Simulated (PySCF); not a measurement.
Order these species by their calculated properties.

Species are written as SMILES; each is one conformer at its optimised geometry, gas phase, non-relativistic unless stated; the electronic structure was computed with PySCF and density fitting.

Dipoles, sizes and rotational constants follow the conformer. The torsions of the flexible species, by atom-mapped SMILES:
- `[CH3:1][AsH:2][SiH2:3][NH2:4]`: C1–As2–Si3–N4 -75°, H–N4–Si3–As2 -168°, H–N4–Si3–As2 53°
- `[CH2:1]=[N:2][SiH2:3][CH2:4][CH2:5][CH3:6]`: C1–N2–Si3–C4 120°, N2–Si3–C4–C5 162°, Si3–C4–C5–C6 61°
- `[SiH3:1][NH:2][CH2:3][CH:4]1[CH2:5][CH2:6]1`: Si1–N2–C3–C4 144°, N2–C3–C4–C5 -150°
- `[CH3:1]/[CH:2]=[CH:3]\[CH:4]=[CH:5]/[O:6][SiH3:7]`: C2–C3–C4–C5 180°, C4–C5–O6–Si7 -168°
- `[OH:1][B:2]([OH:3])[SiH2:4][F:5]`: O1–B2–Si4–F5 -61°, H–O1–B2–O3 -2°, H–O3–B2–O1 0°
- `[SiH3:1][CH2:2][c:3]1[cH:4][cH:5][s:6][cH:7]1`: Si1–C2–C3–C4 -78°
- `[CH2:1]=[CH:2][O:3][C:4](=[CH2:5])[CH2:6][SiH3:7]`: C1–C2–O3–C4 -151°, C2–O3–C4–C5 21°, O3–C4–C6–Si7 69°
- `[CH3:1][N:2]([SiH3:3])[CH:4]1[CH2:5][CH2:6]1`: C1–N2–C4–C5 -74°

Question: Rank by lowest triplet excitation (Tamm–Dancoff), highest first (TDA CAM-B3LYP/def2-SVPD at PBE0-D3(BJ)/def2-SVP geometries).
A. `[SiH3]NCC1CC1`
B. `C[AsH][SiH2]N`
C. `C/C=C\C=C/O[SiH3]`
D. `c1cc[o+]cc1`
E. `Brc1ccsc1`
F. `C=N[SiH2]CCC`

Answer: A (5.66 eV), B (5.14 eV), E (3.71 eV), D (3.57 eV), F (3.47 eV), C (2.96 eV).

Q: By how much do the two ends of that ranking differ?

A: By 2.70 eV, between `[SiH3]NCC1CC1` and `C/C=C\C=C/O[SiH3]`.

Question: Rank by lowest singlet excitation, lowest first (TDDFT CAM-B3LYP/def2-SVPD at PBE0-D3(BJ)/def2-SVP geometries).
A. `C(C[SiH2]N=C)C`
B. `Brc1ccsc1`
C. `[SiH3]NCC1CC1`
D. `c1cc[o+]cc1`

Answer: A (4.09 eV), D (5.31 eV), B (5.50 eV), C (5.96 eV).

Q: By how much do the two ends of that ranking differ?

A: By 1.87 eV, between `[SiH3]NCC1CC1` and `C=N[SiH2]CCC`.

Question: Rank by vertical ionisation energy, highest first (ΔSCF CAM-B3LYP/def2-SVPD at PBE0-D3(BJ)/def2-SVP geometries).
A. `c1(cscc1)Br`
B. `C=N[SiH2]CCC`
C. `[SiH2](B(O)O)F`
D. `[SiH3]NCC1CC1`
E. `[SiH3]Cc1ccsc1`

Answer: C (10.90 eV), B (9.25 eV), A (8.94 eV), D (8.82 eV), E (8.51 eV).

Q: By how much do the two ends of that ranking differ?

A: By 2.39 eV, between `OB(O)[SiH2]F` and `[SiH3]Cc1ccsc1`.

Question: Rank by dipole moment, highest first (CAM-B3LYP/def2-SVPD at PBE0-D3(BJ)/def2-SVP geometries).
A. `C=N[SiH2]CCC`
B. `CN([SiH3])C1CC1`
C. `C=COC(=C)C[SiH3]`
D. `C[AsH][SiH2]N`
E. `OB(O)[SiH2]F`

Answer: E (4.21 D), D (1.85 D), A (1.23 D), B (0.86 D), C (0.63 D).

Question: Rank by static isotropic polarisability, highest first (CAM-B3LYP/def2-SVPD at PBE0-D3(BJ)/def2-SVP geometries).
A. `C=COC(=C)C[SiH3]`
B. `OB(O)[SiH2]F`
C. `c1cc(C[SiH3])cs1`
D. `C=N[SiH2]CCC`
E. `c1cc[o+]cc1`

Answer: C (103.2 au), A (96.5 au), D (84.7 au), E (52.4 au), B (49.9 au).

Q: Give the two extremes of that set as polarisability volumes in Å³.

A: `OB(O)[SiH2]F`: 7.40 Å³; `[SiH3]Cc1ccsc1`: 15.29 Å³.

Question: Rank by HOMO–LUMO gap, lowest first (CAM-B3LYP/def2-SVPD at PBE0-D3(BJ)/def2-SVP geometries).
A. `BrC1=CSC=C1`
B. `[SiH3]NCC1CC1`
C. `CN([SiH3])C1CC1`
D. `C/C=C\C=C/O[SiH3]`

Answer: D (7.70 eV), A (8.41 eV), C (9.12 eV), B (9.32 eV).

Q: Give the two extremes of that set in kcal/mol.

A: `C/C=C\C=C/O[SiH3]`: 178 kcal/mol; `[SiH3]NCC1CC1`: 215 kcal/mol.

Run times: 10 timed runs behind this (TDDFT CAM-B3LYP/def2-SVPD; inputs of 9 to 17 atoms) took 45 s to 3.4 min of wall time each (median 77 s), on one thread of Arm Neoverse N1 or Arm Neoverse V1 (where recorded). Some hosts were shared, so the times are rough.
